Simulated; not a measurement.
The numbers below are computed, except where a source is named.
Species: the tellurium ion Te+. Configuration: [Kr] 4d10 5s2 5p(up 2.625, down 0.375) (fractional occupations, a model configuration). Code: a radial shooting solver on a logarithmic mesh with Libxc functionals. Model: scalar-relativistic Kohn-Sham, PBE, spin-polarised, spherical densities, point nucleus.

Normalised radial functions P(r) = r R(r), r in bohr:

```
   r/bohr * 5s down, o 5p up (the largest magnitude, 0.812, reaches the edge; | marks zero, & curves that meet)
 0.001112                             o*
 0.001285                             o*
 0.001484                             o*
 0.001713                             o*
 0.001979                             o*
 0.002285                             o*
 0.002639                             o *
 0.003048                             o *
  0.00352                             o *
 0.004065                             o *
 0.004695                             o  *
 0.005422                             o  *
 0.006262                             o  *
 0.007232                             o  *
 0.008352                             o  *
 0.009569                             |o  *
  0.01105                             |o  *
  0.01276                             |o  *
  0.01474                             |o  *
  0.01702                             |o  *
  0.01966                             | o*
   0.0227                             | o*
  0.02622                             | *o
  0.03028                             |* o
  0.03497                             *   o
  0.04039                            *|   o
  0.04664                          *  |   o
  0.05387                         *   |    o
  0.06221                        *    |    o
  0.07185                       *     |    o
  0.08297                       *     |   o
  0.09583                        *    |  o
   0.1107                         *   |o
   0.1278                            &|
   0.1476                          o  | *
   0.1705                        o    |    *
   0.1969                       o     |      *
   0.2274                      o      |        *
   0.2626                      o      |        *
   0.3032                        o    |     *
   0.3502                           o | *
   0.4045                         *   | o
   0.4671                    *        |     o
   0.5394                *            |         o
    0.623               *             |          o
   0.7195                  *          |         o
   0.8309                        *    |      o
    0.952                             | o*
    1.099                         o   |          *
     1.27                  o          |                  *
    1.466            o                |                        *
    1.693        o                    |                          *
    1.956     o                       |                         *
    2.259     o                       |                      *
    2.609       o                     |                  *
    3.013           o                 |             *
    3.479               o             |        *
    4.018                   o         |    *
     4.64                       o     |  *
    5.359                         o   |*
    6.189                           o |*
    7.148                            o*
    8.255                             &
```

5s down: eigenvalue -22.464 eV, 4 radial nodes at r = 0.0346, 0.137, 0.368, 0.912 bohr, <r> = 2.03 bohr, 90 % of the charge inside 2.96 bohr. 5p up: eigenvalue -14.370 eV, 3 radial nodes at r = 0.122, 0.372, 0.998 bohr, <r> = 2.47 bohr, 90 % of the charge inside 3.64 bohr.

The run behind this took 0.3 s (wall time) on one thread (processor not recorded).
